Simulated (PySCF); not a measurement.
Bk⁷⁹⁺: ionisation energy

Bk⁷⁹⁺ [Ar] (1S) → Bk⁸⁰⁺ [Ne] 3s2 3p5 (2P), as a difference of total energies. Calculation: PySCF 2.14, in an uncontracted even-tempered set (16 s from 29 bohr⁻², ratio 2.5; 13 p from 37 bohr⁻², ratio 2.5; 4 d from 150 bohr⁻², ratio 2.7; 4 f from 220 bohr⁻², ratio 2.7); the spin-free X2C one-electron Hamiltonian (Gaussian nucleus). Correlated levels: outer shells: 1s2 frozen; virtual orbitals above 40 to 60 times the deepest correlated orbital energy dropped. The calculations carry no spin-orbit coupling.

```tsv
method	ionisation energy (eV)
UHF	11415.8
LDA	11414.7
PBE	11416.5
PBE0	11416.9
r2SCAN	11418.8
B97-3	11416.8
BP86	11417.9
MP2 (outer shells)	11417.1
SCS-MP2 (outer shells)	11416.9
```

A first-order spin-orbit estimate (lowest level to lowest level, LS coupling) adds -387.9 eV.

Breit and QED terms and the two-electron picture change are absent.

For comparison: 11020 ± 140 eV (theoretical estimate listed by NIST; NIST Atomic Spectra Database, ionization energies).
